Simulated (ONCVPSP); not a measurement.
## sulfur (S): ONCV pseudisation with PBEsol, scalar-relativistic reference atom.

Input for ONCVPSP 4.0.1:

```
# ATOM AND REFERENCE CONFIGURATION
# atsym  z   nc   nv     iexc    psfile
  S 16.00    3    2  -116133      upf
#
#   n    l    f
    1    0    2.00
    2    0    2.00
    2    1    6.00
    3    0    2.00
    3    1    3.50
#
# PSEUDOPOTENTIAL AND OPTIMIZATION
# lmax
    2
#
#   l,   rc,      ep,       ncon, nbas, qcut
    0    1.00    0.00    4    9    5.40
    1    1.35    0.00    4    7    5.70
    2    1.15    0.20    3    7    8.80
#
# LOCAL POTENTIAL
# lloc, lpopt,  rc(5),   dvloc0
    4    5    0.65    0.00
#
# VANDERBILT-KLEINMAN-BYLANDER PROJECTORs
# l, nproj, debl
    0    1    3.80
    1    2    3.10
    2    2    0.70
#
# MODEL CORE CHARGE
# icmod, fcfact, rcfact
    0    0.00    0.00
#
# LOG DERIVATIVE ANALYSIS
# epsh1, epsh2, depsh
   -2.00    5.00    0.02
#
# OUTPUT GRID
# rlmax, drl
    6.00    0.01
#
# TEST CONFIGURATIONS
# ncnf
    4
# nvcnf
#   n    l    f
    2
    3    0    2.00
    3    1    4.00
#
    2
    3    0    2.00
    3    1    3.00
#
    2
    3    0    2.00
    3    1    2.00
#
    2
    3    0    0.00
    3    1    6.00
#
```

Command:

```bash
oncvpsp.x < S.dat > S.out
```

Resulting log (shortened: citation, most of the input echo, consistency checks and plot data are left out):

```
ONCVPSP  (Optimized Norm-Conservinng Vanderbilt PSeudopotential)
scalar-relativistic version 4.0.1

#   n    l    f        energy (Ha)
    1    0    2.00    -8.8470084E+01
    2    0    2.00    -7.9671478E+00
    2    1    6.00    -5.9491177E+00
    3    0    2.00    -8.1491794E-01
    3    1    3.50    -4.2878640E-01

Reference configufation results
  iterations    23
  all-electron total energy (Ha)   -3.98235125D+02

Begin loop to  construct optimized pseudo wave functions
and semi-local pseudopoentials for all angular momenta

Calculating optimized projector #   1

 for l=   0

    Fraction of norm inside rc  0.116907
    Optimizing pswf for qcut=   5.42 a_B^-1,  ecut=  14.67 Ha

optimize: ERROR ps0norm > uunorm, code will stop
```

The run stopped because the continuity conditions at rc already need more norm inside rc than the all-electron wave has, so norm conservation cannot be met.

The run took about 0.29 s on one core of a shared server CPU.
